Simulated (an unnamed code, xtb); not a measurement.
One start relaxed at several levels (xtb for GFN2-xTB, else the unnamed code in def2-TZVP; the unnamed code runs restricted): C2H8F2Si2 (intended: SMILES F[SiH2]CC[SiH2]F), torsions set: F1-Si2-C3-C4 = -60 deg, Si2-C3-C4-Si5 = 180 deg, C3-C4-Si5-F6 = -120 deg.

```xyz
14

F      1.6431     2.4376     0.8642
Si     0.1214     1.8713     1.3199
C     -0.0805     0.0849     0.7701
C      0.0440    -0.0879    -0.7471
Si    -0.1580    -1.8742    -1.2970
F      1.2416    -2.3879    -2.0851
H     -0.0265     1.9737     2.7786
H     -0.9154     2.6926     0.6782
H     -1.0941    -0.2427     1.0835
H      0.6608    -0.5512     1.2987
H     -0.7591     0.5002    -1.2393
H      1.0198     0.3022    -1.1068
H     -1.3085    -2.0001    -2.2026
H     -0.3886    -2.7183    -0.1155
```
Charge 0, spin multiplicity 1.

Bonds are judged by distance (1.2 times the sum of covalent radii, 1.32 for bridging hydrogen, 1.5 where pieces are held stiffly; atoms across a flat four-ring of two O, N, S or halogen bridges, and doubly bridged s-block atoms, are not joined).

```tsv
level	first stationary point	lowering from it (kcal/mol)	final structure	point group	C–C bonds (Å)	C–Si bonds (Å)	F–Si bonds (Å)	lowest mode (cm⁻¹)	rough cost (core-s, shared machine)
GFN2-xTB	minimum	0.0	same bonds	C1	1.534	1.895 to 1.899	1.613 to 1.614	38	-
PBE	minimum	0.0	same bonds	C1	1.548	1.875	1.623 to 1.624	52	800
PBE0	minimum	0.0	same bonds	C1	1.539	1.863	1.603 to 1.604	54	2000
```

GFN2-xTB: Another start of this set ends 0.27 kcal/mol lower at this level (same bonds; that end against this one: another conformation, Si–C–C–Si torsions 65° against 178°; C1).
